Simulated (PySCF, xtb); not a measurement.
CH₇AlO₂Si, SMILES C[SiH2][Al]([OH])[OH]. Other conformers were not sampled.

Harmonic wavenumbers (cm⁻¹) from GFN2-xTB in xtb at its own minimum, in rising order: 16, 76, 119, 142, 169, 185, 375, 405, 413, 460, 494, 496, 557, 648, 727, 774, 814, 821, 836, 936, 1364, 1492, 1494, 2091, 2106, 3031, 3036, 3041, 3755, 3757.

Question: What does PBE-D3(BJ)/def2-SVP (PySCF) give at its own minimum? (An estimate is asked for; the answer gives what the named calculation found.)

Answer: 16, 76, 138, 182, 201, 219, 264, 343, 377, 395, 478, 560, 585, 645, 679, 780, 851, 859, 887, 900, 1212, 1385, 1385, 2125, 2128, 2980, 3082, 3084, 3813, 3819. Paired by order, the mean absolute difference is 47 cm⁻¹ and the zero-point energies are 49.5 and 49.2 kcal/mol.
